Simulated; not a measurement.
Forces on Gd(fmdH)3 (C3H9GdN6) at its PBE-D4/def2-SVP geometry. The state is a octet with charge 0.

In the def2 sets Gd takes a core potential; there is no spin–orbit coupling.

LDA (SPW92)/def2-TZVP, largest force 0.83 eV/Å:

```xyz
19
positions Å, forces eV/Å
Gd    0.000    0.000    0.000    0.008   -0.008    0.013
N     0.651    0.728    2.192   -0.706   -0.371    0.152
C    -0.438    0.203    2.752    0.078   -0.044   -0.562
N    -1.309   -0.427    1.965    0.640    0.417    0.311
H     1.274    1.205    2.845   -0.066   -0.060   -0.112
H    -0.617    0.290    3.854    0.047   -0.025   -0.277
H    -2.118   -0.813    2.454    0.095    0.043   -0.091
N     2.144   -0.396   -1.000   -0.288   -0.771    0.095
C     1.974   -1.718   -0.979   -0.389    0.362    0.208
N     0.840   -2.198   -0.470    0.602    0.466   -0.272
H     3.036   -0.092   -1.395   -0.126   -0.011    0.054
H     2.762   -2.406   -1.378   -0.199    0.173    0.100
H     0.766   -3.216   -0.490   -0.017    0.141    0.016
N    -0.601    2.087   -1.016   -0.510   -0.517   -0.371
C    -1.536    1.515   -1.773    0.313   -0.306    0.359
N    -1.718    0.199   -1.661    0.249    0.770    0.071
H    -0.504    3.095   -1.154    0.007   -0.133    0.039
H    -2.152    2.122   -2.485    0.155   -0.153    0.180
H    -2.454   -0.178   -2.261    0.105    0.024    0.089
```

PBE-D4/def2-TZVP, largest force 0.34 eV/Å:

```
Gd 0.008 -0.007 0.012
N -0.040 0.002 0.143
C -0.057 0.021 0.273
N 0.003 0.029 0.150
H -0.149 -0.113 -0.143
H 0.057 -0.030 -0.339
H 0.186 0.092 -0.102
N 0.084 -0.121 -0.051
C 0.208 -0.159 -0.094
N 0.111 -0.078 -0.060
H -0.199 -0.078 0.085
H -0.243 0.212 0.122
H 0.026 0.234 0.000
N -0.093 0.063 -0.100
C -0.154 0.154 -0.180
N -0.072 0.097 -0.090
H -0.031 -0.229 0.024
H 0.189 -0.187 0.219
H 0.166 0.097 0.132
```

Cost: of two timed runs behind this (inputs of 19 atoms), the shorter needed 14 s of wall time and the longer 24 s, on 4 threads of Arm Neoverse V1. For example: PBE-D4/def2-TZVP single point, 24 s. Launch command: `dft run in.yaml --threads 4 --pin off --events-out ev --progress --plain --max-ram 6963MiB`. The hosts were shared, and the program was a development build.
